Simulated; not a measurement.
Species: (OCH3SiO1.5)8 cube (charge 0, multiplicity 1).

Calculation: PBE-D3(BJ)/def2-SVP run with an electronic-structure code. No frequencies were computed at this level.

Input:
```yaml
crystal:
  periodic: [false, false, false]
  atoms:
    - { symbol: Si, position_ang: [2.118414, 0.189324, 1.407806] }
    - { symbol: Si, position_ang: [-0.020317, 2.344567, 1.632983] }
    - { symbol: Si, position_ang: [-2.152958, 0.177238, 1.686281] }
    - { symbol: Si, position_ang: [-0.050282, -2.023266, 1.411783] }
    - { symbol: Si, position_ang: [1.941698, 0.364315, -1.659068] }
    - { symbol: Si, position_ang: [-0.253085, 2.498401, -1.461229] }
    - { symbol: Si, position_ang: [-2.347684, 0.357377, -1.412676] }
    - { symbol: Si, position_ang: [-0.186777, -1.856979, -1.613715] }
    - { symbol: O, position_ang: [1.331095, 1.497945, 1.896284] }
    - { symbol: O, position_ang: [1.306578, -1.18472, 1.674421] }
    - { symbol: O, position_ang: [2.530595, 0.271764, -0.154693] }
    - { symbol: O, position_ang: [-1.286353, 1.459838, 2.105075] }
    - { symbol: O, position_ang: [-0.145715, 2.834112, 0.112724] }
    - { symbol: O, position_ang: [-1.357289, -1.217019, 1.875756] }
    - { symbol: O, position_ang: [-2.687149, 0.280114, 0.164842] }
    - { symbol: O, position_ang: [-0.107379, -2.485719, -0.136673] }
    - { symbol: O, position_ang: [1.066946, 1.682885, -1.913067] }
    - { symbol: O, position_ang: [1.130485, -0.997148, -1.987033] }
    - { symbol: O, position_ang: [-1.598949, 1.709814, -1.834293] }
    - { symbol: O, position_ang: [-1.51182, -0.96206, -1.835134] }
    - { symbol: O, position_ang: [3.440501, 0.221052, 2.322454] }
    - { symbol: C, position_ang: [4.492663, -0.713356, 2.360985] }
    - { symbol: H, position_ang: [4.116307, -1.702366, 2.62533] }
    - { symbol: H, position_ang: [5.199697, -0.372883, 3.117664] }
    - { symbol: H, position_ang: [4.98951, -0.770721, 1.391555] }
    - { symbol: O, position_ang: [0.032455, 3.723981, 2.451393] }
    - { symbol: C, position_ang: [0.090299, 3.888014, 3.851864] }
    - { symbol: H, position_ang: [-0.768071, 3.410905, 4.324753] }
    - { symbol: H, position_ang: [0.077206, 4.959842, 4.049689] }
    - { symbol: H, position_ang: [1.006002, 3.447105, 4.246533] }
    - { symbol: O, position_ang: [-3.381534, 0.227269, 2.719948] }
    - { symbol: C, position_ang: [-4.345618, -0.773004, 2.95873] }
    - { symbol: H, position_ang: [-5.036394, -0.840705, 2.116926] }
    - { symbol: H, position_ang: [-4.889953, -0.487766, 3.859062] }
    - { symbol: H, position_ang: [-3.864658, -1.740278, 3.103873] }
    - { symbol: O, position_ang: [-0.095135, -3.32715, 2.350481] }
    - { symbol: C, position_ang: [0.695356, -4.488994, 2.244895] }
    - { symbol: H, position_ang: [0.688869, -4.86354, 1.221423] }
    - { symbol: H, position_ang: [0.267532, -5.232818, 2.917063] }
    - { symbol: H, position_ang: [1.723626, -4.27525, 2.539871] }
    - { symbol: O, position_ang: [3.149857, 0.537873, -2.705682] }
    - { symbol: C, position_ang: [4.249447, -0.317084, -2.914481] }
    - { symbol: H, position_ang: [4.862962, -0.37442, -2.014522] }
    - { symbol: H, position_ang: [4.834004, 0.103036, -3.733077] }
    - { symbol: H, position_ang: [3.911866, -1.320287, -3.177387] }
    - { symbol: O, position_ang: [-0.38245, 3.848752, -2.314918] }
    - { symbol: C, position_ang: [0.5137, 4.938083, -2.316274] }
    - { symbol: H, position_ang: [0.638819, 5.326984, -1.305558] }
    - { symbol: H, position_ang: [0.085339, 5.704834, -2.961661] }
    - { symbol: H, position_ang: [1.485451, 4.627024, -2.700991] }
    - { symbol: O, position_ang: [-3.706026, 0.420483, -2.267607] }
    - { symbol: C, position_ang: [-4.785258, -0.483959, -2.239544] }
    - { symbol: H, position_ang: [-4.454634, -1.485183, -2.519338] }
    - { symbol: H, position_ang: [-5.525478, -0.124629, -2.954526] }
    - { symbol: H, position_ang: [-5.223454, -0.522782, -1.241495] }
    - { symbol: O, position_ang: [-0.249137, -3.174775, -2.534398] }
    - { symbol: C, position_ang: [-0.368154, -3.218642, -3.938438] }
    - { symbol: H, position_ang: [-1.274933, -2.706181, -4.260489] }
    - { symbol: H, position_ang: [-0.412201, -4.269222, -4.225831] }
    - { symbol: H, position_ang: [0.491565, -2.740321, -4.40865] }
basis:
  gaussian: { orbitals: def2-svp }
hamiltonian:
  xc: pbe
  dispersion: d3bj
relax:
  max_steps: 150
  f_tol: 0.02
scf:
  lower_state_search: "off"
```

Output:

```
[...]
these checks for a lower state are left out or cut short: stability, starts, cluster_reference, orbital_swaps, neighbouring_geometries, increment
7084 factors; their error is unknown
mean field evaluation 96: about -112544.3915 eV, gradient 1.1e-6 eV
mean field -112544.39147647 eV, -4135.9301014320 hartree, gradient 1.9e-6 eV, S^2 0.000000; 0 other end points of the search recorded, 0 dependent functions left out
reference -112544.39157280 eV, -4135.9301049719 hartree; 172, 172 occupied and 484, 484 virtual orbitals, 7084 factors
relax step  11: F+E_penalty+E_count = -112546.83602100 eV  Δ(F+E_penalty+E_count) = -1.590e-3 eV  max|allowed force component| = 9.341e-2 eV/Å  Δτ_max = 0.0552 Å  (20 SCF iters, accepted)
these checks for a lower state are left out or cut short: stability, starts, cluster_reference, orbital_swaps, neighbouring_geometries, increment
7084 factors; their error is unknown
mean field -112544.39334595 eV, -4135.9301701339 hartree, gradient 1.8e-6 eV, S^2 0.000000; 0 other end points of the search recorded, 0 dependent functions left out
reference -112544.39344246 eV, -4135.9301736806 hartree; 172, 172 occupied and 484, 484 virtual orbitals, 7084 factors
relax step  12: F+E_penalty+E_count = -112546.83886243 eV  Δ(F+E_penalty+E_count) = -2.841e-3 eV  max|allowed force component| = 1.458e-1 eV/Å  Δτ_max = 0.0869 Å  (19 SCF iters, accepted)
these checks for a lower state are left out or cut short: stability, starts, cluster_reference, orbital_swaps, neighbouring_geometries, increment
7084 factors; their error is unknown
mean field -112544.39359216 eV, -4135.9301791821 hartree, gradient 1.6e-6 eV, S^2 0.000000; 0 other end points of the search recorded, 0 dependent functions left out
reference -112544.39368868 eV, -4135.9301827292 hartree; 172, 172 occupied and 484, 484 virtual orbitals, 7084 factors
relax step  13: F+E_penalty+E_count = -112546.84176152 eV  Δ(F+E_penalty+E_count) = -2.899e-3 eV  max|allowed force component| = 1.445e-1 eV/Å  Δτ_max = 0.0504 Å  (19 SCF iters, accepted)
these checks for a lower state are left out or cut short: stability, starts, cluster_reference, orbital_swaps, neighbouring_geometries, increment
7084 factors; their error is unknown
mean field -112544.39166174 eV, -4135.9301082404 hartree, gradient 1.5e-6 eV, S^2 0.000000; 0 other end points of the search recorded, 0 dependent functions left out
reference -112544.39175819 eV, -4135.9301117849 hartree; 172, 172 occupied and 484, 484 virtual orbitals, 7084 factors
relax step  14: F+E_penalty+E_count = -112546.84671687 eV  Δ(F+E_penalty+E_count) = -4.955e-3 eV  max|allowed force component| = 1.621e-1 eV/Å  Δτ_max = 0.0705 Å  (19 SCF iters, accepted)
these checks for a lower state are left out or cut short: stability, starts, cluster_reference, orbital_swaps, neighbouring_geometries, increment
7084 factors; their error is unknown
mean field -112544.38926933 eV, -4135.9300203208 hartree, gradient 3.0e-6 eV, S^2 0.000000; 0 other end points of the search recorded, 0 dependent functions left out
reference -112544.38936568 eV, -4135.9300238619 hartree; 172, 172 occupied and 484, 484 virtual orbitals, 7084 factors
relax step  15: F+E_penalty+E_count = -112546.84927122 eV  Δ(F+E_penalty+E_count) = -2.554e-3 eV  max|allowed force component| = 1.029e-1 eV/Å  Δτ_max = 0.0209 Å  (19 SCF iters, accepted)
these checks for a lower state are left out or cut short: stability, starts, cluster_reference, orbital_swaps, neighbouring_geometries, increment
7084 factors; their error is unknown
mean field evaluation 128: about -112544.3837 eV, gradient 3.5e-1 eV
mean field -112544.38393863 eV, -4135.9298244212 hartree, gradient 2.9e-6 eV, S^2 0.000000; 0 other end points of the search recorded, 0 dependent functions left out
reference -112544.38403485 eV, -4135.9298279572 hartree; 172, 172 occupied and 484, 484 virtual orbitals, 7084 factors
relax step  16: F+E_penalty+E_count = -112546.85160318 eV  Δ(F+E_penalty+E_count) = -2.332e-3 eV  max|allowed force component| = 3.307e-2 eV/Å  Δτ_max = 0.0393 Å  (19 SCF iters, accepted)
these checks for a lower state are left out or cut short: stability, starts, cluster_reference, orbital_swaps, neighbouring_geometries, increment
7084 factors; their error is unknown
mean field -112544.38309307 eV, -4135.9297933474 hartree, gradient 2.6e-6 eV, S^2 0.000000; 0 other end points of the search recorded, 0 dependent functions left out
reference -112544.38318929 eV, -4135.9297968837 hartree; 172, 172 occupied and 484, 484 virtual orbitals, 7084 factors
relax step  17: F+E_penalty+E_count = -112546.85232904 eV  Δ(F+E_penalty+E_count) = -7.259e-4 eV  max|allowed force component| = 2.531e-2 eV/Å  Δτ_max = 0.0188 Å  (20 SCF iters, accepted)
these checks for a lower state are left out or cut short: stability, starts, cluster_reference, orbital_swaps, neighbouring_geometries, increment
7084 factors; their error is unknown
mean field -112544.38334330 eV, -4135.9298025435 hartree, gradient 2.6e-6 eV, S^2 0.000000; 0 other end points of the search recorded, 0 dependent functions left out
reference -112544.38343960 eV, -4135.9298060825 hartree; 172, 172 occupied and 484, 484 virtual orbitals, 7084 factors
relax step  18: F+E_penalty+E_count = -112546.85310639 eV  Δ(F+E_penalty+E_count) = -7.773e-4 eV  max|allowed force component| = 2.830e-2 eV/Å  Δτ_max = 0.0296 Å  (19 SCF iters, accepted)
these checks for a lower state are left out or cut short: stability, starts, cluster_reference, orbital_swaps, neighbouring_geometries, increment
7084 factors; their error is unknown
mean field -112544.38506844 eV, -4135.9298659412 hartree, gradient 2.6e-6 eV, S^2 0.000000; 0 other end points of the search recorded, 0 dependent functions left out
reference -112544.38516488 eV, -4135.9298694852 hartree; 172, 172 occupied and 484, 484 virtual orbitals, 7084 factors
relax step  19: F+E_penalty+E_count = -112546.85402057 eV  Δ(F+E_penalty+E_count) = -9.142e-4 eV  max|allowed force component| = 4.677e-2 eV/Å  Δτ_max = 0.0489 Å  (19 SCF iters, accepted)
these checks for a lower state are left out or cut short: stability, starts, cluster_reference, orbital_swaps, neighbouring_geometries, increment
7084 factors; their error is unknown
mean field evaluation 160: about -112544.3865 eV, gradient 2.5e-6 eV
mean field -112544.38649473 eV, -4135.9299183562 hartree, gradient 2.5e-6 eV, S^2 0.000000; 0 other end points of the search recorded, 0 dependent functions left out
reference -112544.38659120 eV, -4135.9299219016 hartree; 172, 172 occupied and 484, 484 virtual orbitals, 7084 factors
relax step  20: F+E_penalty+E_count = -112546.85439843 eV  Δ(F+E_penalty+E_count) = -3.779e-4 eV  max|allowed force component| = 2.148e-2 eV/Å  Δτ_max = 0.0245 Å  (20 SCF iters, accepted)
these checks for a lower state are left out or cut short: stability, starts, cluster_reference, orbital_swaps, neighbouring_geometries, increment
7084 factors; their error is unknown
mean field -112544.38714697 eV, -4135.9299423256 hartree, gradient 2.5e-6 eV, S^2 0.000000; 0 other end points of the search recorded, 0 dependent functions left out
reference -112544.38724343 eV, -4135.9299458706 hartree; 172, 172 occupied and 484, 484 virtual orbitals, 7084 factors
relax step  21: F+E_penalty+E_count = -112546.85455298 eV  Δ(F+E_penalty+E_count) = -1.545e-4 eV  max|allowed force component| = 1.532e-2 eV/Å  Δτ_max = 0.0213 Å  (20 SCF iters, accepted)
Total energy: -112546.85464944 eV, -4136.0206213688 hartree
Atom 0 at     2.170280     0.270208     1.448557 Å, force     0.003188    -0.000158    -0.000379 eV/Å
Atom 1 at    -0.067719     2.475704     1.620207 Å, force     0.002390    -0.000678    -0.001881 eV/Å
Atom 2 at    -2.246109     0.218315     1.677118 Å, force     0.000252     0.002579    -0.000631 eV/Å
Atom 3 at    -0.021696    -1.997008     1.483909 Å, force    -0.000364     0.009757    -0.004154 eV/Å
Atom 4 at     2.010848     0.394616    -1.692294 Å, force     0.001057    -0.001580     0.001784 eV/Å
Atom 5 at    -0.242613     2.573638    -1.521568 Å, force    -0.001119    -0.003939     0.000643 eV/Å
Atom 6 at    -2.407140     0.317437    -1.471113 Å, force    -0.002971     0.002203     0.002345 eV/Å
Atom 7 at    -0.157550    -1.891249    -1.637020 Å, force    -0.001024     0.003839     0.004952 eV/Å
Atom 8 at     1.401975     1.708019     1.681119 Å, force    -0.002761    -0.001251    -0.002116 eV/Å
Atom 9 at     1.219469    -0.997082     1.941021 Å, force    -0.003647    -0.003140    -0.001190 eV/Å
Atom 10 at     2.540579     0.060914    -0.154915 Å, force    -0.006109     0.001983    -0.001229 eV/Å
Atom 11 at    -1.225228     1.417270     2.161037 Å, force     0.000055    -0.002573    -0.001824 eV/Å
Atom 12 at    -0.404469     2.960091     0.082550 Å, force    -0.001515    -0.001252    -0.000095 eV/Å
Atom 13 at    -1.474846    -1.251536     1.698830 Å, force     0.005218     0.000318    -0.001269 eV/Å
Atom 14 at    -2.782552     0.498847     0.133522 Å, force     0.004175    -0.002102    -0.001238 eV/Å
Atom 15 at     0.195748    -2.407793    -0.110373 Å, force    -0.004261     0.003734     0.000957 eV/Å
Atom 16 at     1.234196     1.846473    -1.733472 Å, force    -0.000663    -0.001420     0.002089 eV/Å
Atom 17 at     0.997591    -0.828402    -2.172528 Å, force     0.000670     0.001304     0.001462 eV/Å
Atom 18 at    -1.446698     1.550219    -1.992665 Å, force     0.002974    -0.000055     0.002541 eV/Å
Atom 19 at    -1.633164    -1.137034    -1.670733 Å, force     0.004090    -0.002414    -0.000075 eV/Å
Atom 20 at     3.546599     0.312744     2.351228 Å, force    -0.003130    -0.003771    -0.000451 eV/Å
Atom 21 at     4.470630    -0.760995     2.399878 Å, force    -0.002810     0.008693    -0.004212 eV/Å
Atom 22 at     4.004224    -1.689794     2.799659 Å, force    -0.000086     0.000477    -0.002405 eV/Å
Atom 23 at     5.303340    -0.473840     3.072778 Å, force     0.001533    -0.002764    -0.001680 eV/Å
Atom 24 at     4.895024    -0.986290     1.395508 Å, force     0.000993    -0.002802     0.005659 eV/Å
Atom 25 at    -0.035746     3.825338     2.555958 Å, force    -0.001536    -0.000122    -0.003030 eV/Å
Atom 26 at     0.222945     3.787906     3.952464 Å, force    -0.000146    -0.004215    -0.005331 eV/Å
Atom 27 at    -0.544688     3.192524     4.494459 Å, force     0.001542     0.003555     0.002873 eV/Å
Atom 28 at     0.196578     4.827078     4.336617 Å, force     0.001759    -0.003353     0.003141 eV/Å
Atom 29 at     1.224638     3.356000     4.171497 Å, force    -0.001475     0.002860     0.003127 eV/Å
Atom 30 at    -3.508672     0.202183     2.730208 Å, force     0.003663    -0.002920     0.000348 eV/Å
Atom 31 at    -4.529321    -0.782862     2.698779 Å, force    -0.002103     0.009735    -0.006139 eV/Å
Atom 32 at    -5.147488    -0.702574     1.776166 Å, force    -0.001340    -0.003033    -0.001353 eV/Å
Atom 33 at    -5.191844    -0.624473     3.573080 Å, force     0.001585    -0.005456     0.000749 eV/Å
Atom 34 at    -4.111624    -1.812515     2.753831 Å, force    -0.001578     0.001274     0.004201 eV/Å
Atom 35 at    -0.034060    -3.354223     2.413054 Å, force     0.001765    -0.005297    -0.000391 eV/Å
Atom 36 at     1.010085    -4.314384     2.395644 Å, force    -0.003883     0.015315     0.008188 eV/Å
Atom 37 at     1.194181    -4.704939     1.370237 Å, force    -0.002649    -0.006524     0.006174 eV/Å
Atom 38 at     0.714744    -5.160169     3.048359 Å, force     0.002263    -0.005815    -0.011404 eV/Å
Atom 39 at     1.962731    -3.891392     2.787241 Å, force     0.005344     0.000580    -0.000683 eV/Å
Atom 40 at     3.288803     0.499272    -2.723898 Å, force     0.000053    -0.004718    -0.002225 eV/Å
Atom 41 at     4.188313    -0.575195    -2.943037 Å, force    -0.001229     0.007489     0.009323 eV/Å
Atom 42 at     4.747261    -0.838291    -2.017010 Å, force     0.001399    -0.003018    -0.000427 eV/Å
Atom 43 at     4.921029    -0.264666    -3.714553 Å, force    -0.002564    -0.000495    -0.001919 eV/Å
Atom 44 at     3.662840    -1.487255    -3.304854 Å, force     0.000073    -0.000230    -0.001949 eV/Å
Atom 45 at    -0.360403     3.925888    -2.443786 Å, force     0.000274     0.006165    -0.000867 eV/Å
Atom 46 at     0.488340     5.052942    -2.274784 Å, force     0.001549    -0.011529    -0.000229 eV/Å
Atom 47 at     0.431568     5.457060    -1.239841 Å, force     0.000345     0.001659    -0.003746 eV/Å
Atom 48 at     0.158652     5.842171    -2.979313 Å, force    -0.001030     0.000950     0.002676 eV/Å
Atom 49 at     1.548775     4.802308    -2.499059 Å, force    -0.000321     0.003021     0.001275 eV/Å
Atom 50 at    -3.778505     0.352719    -2.378661 Å, force     0.005088    -0.000646    -0.001378 eV/Å
Atom 51 at    -4.851342    -0.554908    -2.189136 Å, force     0.000518     0.007410     0.002626 eV/Å
Atom 52 at    -4.529274    -1.611512    -2.326557 Å, force    -0.000798     0.001118     0.000550 eV/Å
Atom 53 at    -5.635202    -0.328071    -2.939145 Å, force    -0.000912    -0.002857    -0.000596 eV/Å
Atom 54 at    -5.300096    -0.454226    -1.175241 Å, force    -0.001914    -0.005580     0.000159 eV/Å
Atom 55 at    -0.182699    -3.226861    -2.598832 Å, force     0.001519    -0.003479    -0.001095 eV/Å
Atom 56 at    -0.467413    -3.158841    -3.988187 Å, force    -0.000239     0.004868     0.007956 eV/Å
Atom 57 at    -1.474234    -2.725639    -4.180659 Å, force    -0.000494    -0.002018    -0.004474 eV/Å
Atom 58 at    -0.444654    -4.188196    -4.398609 Å, force    -0.000889     0.002704    -0.001171 eV/Å
Atom 59 at     0.285060    -2.545964    -4.532676 Å, force     0.000228    -0.002385    -0.002560 eV/Å
Dipole moment:     0.284875    -0.672442     0.038278 e Å
Checks for a lower state left out: stability, starts, cluster_reference, orbital_swaps, neighbouring_geometries, increment
```

Cost: very roughly 24 core-minutes.
